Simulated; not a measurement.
Si(NCO)4 (SiC4N4O4), 13 atoms. Hardware: 2 threads of AMD EPYC 7R13 on a shared host and a share (18 GiB) of an NVIDIA H100 80GB HBM3.

Correlated methods freeze 17 core orbitals. Single mean-field runs in def2-TZVP are fitted with def2-universal-jkfit.

Task: How many basis functions does each of these runs have, and roughly what does it cost? PBE0-D4/def2-TZVP, charge 0 singlet, energy, from earlier orbitals; B3LYP-D4/def2-TZVP, charge 1 doublet at the geometry of the charge 0 singlet, energy, from earlier orbitals; PBE-D4/def2-TZVP, charge 0 singlet, energy and forces, from earlier orbitals; PBE-D4/def2-TZVP, charge -1 doublet at the geometry of the charge 0 singlet, energy, from earlier orbitals; MP2/def2-TZVP, charge 0 singlet, energy, from earlier orbitals; CCSD(T)/def2-TZVPP, charge 0 singlet, energy, from earlier orbitals; PBE0-D4/def2-TZVP, charge 1 doublet at the geometry of the charge 0 singlet, energy; PBE0-D4/def2-TZVP, charge 0 triplet at the geometry of the charge 0 singlet, energy; r2SCAN-D4/def2-SVP, charge 0 singlet, relaxation, 15 steps; PBE0-D4/def2-TZVP, charge -1 doublet at the geometry of the charge 0 singlet, energy; revPBE-D4/def2-TZVP, charge 0 singlet, energy, from earlier orbitals; r2SCAN-D4/def2-TZVP, charge 0 singlet, energy, from earlier orbitals.

Result: Other jobs shared the machine, so times can vary by a factor of up to 3.

```csv
run,functions,fitting or Cholesky vectors,wall time,peak host memory (GiB)
"revPBE-D4/def2-TZVP, charge 0 singlet, energy, from earlier orbitals",409,1044,1.8 s,0.82
"MP2/def2-TZVP, charge 0 singlet, energy, from earlier orbitals",409,2630,2.1 s,0.89
"PBE0-D4/def2-TZVP, charge 0 singlet, energy, from earlier orbitals",409,1044,2.2 s,0.82
"r2SCAN-D4/def2-TZVP, charge 0 singlet, energy, from earlier orbitals",409,1044,2.2 s,0.85
"PBE-D4/def2-TZVP, charge 0 singlet, energy and forces, from earlier orbitals",409,1044,2.4 s,0.84
"PBE-D4/def2-TZVP, charge -1 doublet at the geometry of the charge 0 singlet, energy, from earlier orbitals",409,1044,3.3 s,0.93
"B3LYP-D4/def2-TZVP, charge 1 doublet at the geometry of the charge 0 singlet, energy, from earlier orbitals",409,1044,3.5 s,0.94
"PBE0-D4/def2-TZVP, charge -1 doublet at the geometry of the charge 0 singlet, energy",409,1044,4.6 s,0.94
"PBE0-D4/def2-TZVP, charge 1 doublet at the geometry of the charge 0 singlet, energy",409,1044,6 s,0.94
"PBE0-D4/def2-TZVP, charge 0 triplet at the geometry of the charge 0 singlet, energy",409,1044,6 s,0.94
"r2SCAN-D4/def2-SVP, charge 0 singlet, relaxation, 15 steps",186,2088,21 s,0.85
"CCSD(T)/def2-TZVPP, charge 0 singlet, energy, from earlier orbitals",414,2657,26 s,1.7
```
